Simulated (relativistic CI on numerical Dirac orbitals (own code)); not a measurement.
Radial Dirac CI calculation of Hs14+.

Command:

```sh
python run_levels.py task.json out
```

Input:

```
atom Hs  Z=108  charge=14  electrons=94
nucleus A=269  rms_radius_fm=5.9666
hamiltonian dirac-coulomb  breit=on  qed=on  c_scale=1
orbitals kli  potential=per-configuration
slater_scale 1
correlation none
mixing on
grid step=0.0125 r_max=17.3
scf mixing=0.4 start=green max_iterations=150 tolerance=2e-08 node_fill=0.05
configurations
  [Rn] 5f8
end
```

Output:

```
SCF 1: [Rn] 5f8
 iter      energy (Ha)   residual   last orbital (Ha)
    1    -42459.323486   6.66e+00    -18.18651
    2    -42724.587716   2.69e+00    -13.14545
    3    -42774.077838   4.11e-01    -10.31871
    4    -42775.083820   2.53e-01    -10.39253
    5    -42775.348478   4.77e-02    -10.13429
    6    -42775.347196   9.45e-03    -10.08658
    7    -42775.348885   4.09e-03    -10.08762
    8    -42775.349922   3.46e-05    -10.09028
    9    -42775.349916   7.71e-06    -10.09023
   10    -42775.349917   1.49e-06    -10.09021
   11    -42775.349917   1.47e-08    -10.09021
orbital energies (Ha): 5p3/2 -24.0226  5d3/2 -18.7574  5d5/2 -17.8381  6s -13.1043  6p1/2 -11.7302  6p3/2 -10.0902  5f5/2 -11.5930  5f7/2 -11.3908
configuration averages (Ha): Dirac-Coulomb, Breit, QED
  5f8                         -42775.349917   68.960952   49.631346
levels: no., configuration, term, J, E (cm-1), weight
   1 5f8                    7F   6                0.0  0.40
   2 5f8                    5D   4             6927.3  0.30
   3 5f8                    5D   2            20677.1  0.24
   4 5f8                    7F   5            24381.1  0.60
   5 5f8                    7F   3            30153.1  0.45
   6 5f8                    7F   0            33409.0  0.33
   7 5f8                    7F   6            34124.5  0.28
   8 5f8                    7F   1            37475.8  0.47
   9 5f8                    3H   4            44566.5  0.20
  10 5f8                    5L   10           49183.7  0.44
  11 5f8                    3I   7            49952.7  0.24
  12 5f8                    5H   5            54882.2  0.22
  13 5f8                    3K   8            55868.9  0.29
  14 5f8                    5G   3            58267.1  0.24
lowest total energy -42657.454309 Ha
end: converged
```
